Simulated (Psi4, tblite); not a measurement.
Intermolecular potential of C3H6O ··· H4Ge (SMILES CC(C)=O and [GeH4]). Monomers: optimised at B3LYP-D3(BJ) (def2-TZVP), held rigid. Orientation: lowest of the rigid-body minima from ten starts at GFN2-xTB. The monomers approach along the line of their centres of mass (distance R); nothing else relaxes. The table gives interaction energies.

```json
[
 {"R / Å": "3.24", "A": "20.53", "B": "75.43"},
 {"R / Å": "3.44", "A": "-12.64", "B": "32.88"},
 {"R / Å": "3.64", "A": "-27.13", "B": "10.29"},
 {"R / Å": "3.84", "A": "-30.65", "B": "-0.89"},
 {"R / Å": "4.06", "A": "-28.13", "B": "-6.03"},
 {"R / Å": "4.23", "A": "-24.28", "B": "-7.26"},
 {"R / Å": "4.53", "A": "-16.89", "B": "-6.88"},
 {"R / Å": "4.84", "A": "-10.64", "B": "-5.41"},
 {"R / Å": "5.37", "A": "-4.35", "B": "-3.14"},
 {"R / Å": "6.01", "A": "-1.43", "B": "-1.59"},
 {"R / Å": "7.08", "A": "-0.27", "B": "-0.58"},
 {"R / Å": "8.34", "A": "-0.06", "B": "-0.22"}
]
```

Energies in kJ/mol.

**Question.** Which curve belongs to which method? The methods are tblite with GFN2-xTB; SAPT0/jun-cc-pVDZ, frozen core run with Psi4.

**Answer.** A is GFN2-xTB; B is SAPT0/jun-cc-pVDZ.
